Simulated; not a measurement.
CH$_{4}$BClOSn, SMILES `[Cl][SnH]1[CH2]B[O]1` at its PBE0-D4/def2-TZVP geometry, where that method's forces vanish. Charge 0, multiplicity 1. Sn: def2 effective core potential.

```xyz
9

Cl   -1.4832   -0.1034    2.6966
Sn   -0.2877    0.8070    0.9261
C    -0.4774   -0.1744   -0.9576
B     0.9791   -0.7388   -0.5841
O     1.3921   -0.3062    0.6267
H     0.0703    2.4094    1.3706
H    -1.2853   -0.9084   -0.9724
H    -0.5652    0.4674   -1.8351
H     1.6573   -1.4526   -1.2708
```

What forces (eV/Å) does ωB97M-V/def2-TZVPP give on these atoms? (Best estimate.)

The calculation gave: 
```
Cl1  0.026  0.014 -0.038
Sn2  0.015  0.089  0.015
C3  -0.169  0.113  0.027
B4   0.166 -0.209 -0.220
O5  -0.020  0.066  0.104
H6  -0.038 -0.147 -0.050
H7   0.078  0.054 -0.001
H8   0.024 -0.067  0.074
H9  -0.083  0.088  0.088
```

Wall times of runs on this molecule (9 atoms): PBE0-D4/def2-TZVPP single point, 4.9 s; PBE0-D4/def2-TZVP vibrational analysis, 4.1 min. They ran on 4 threads (processor not recorded). The program was a development build.
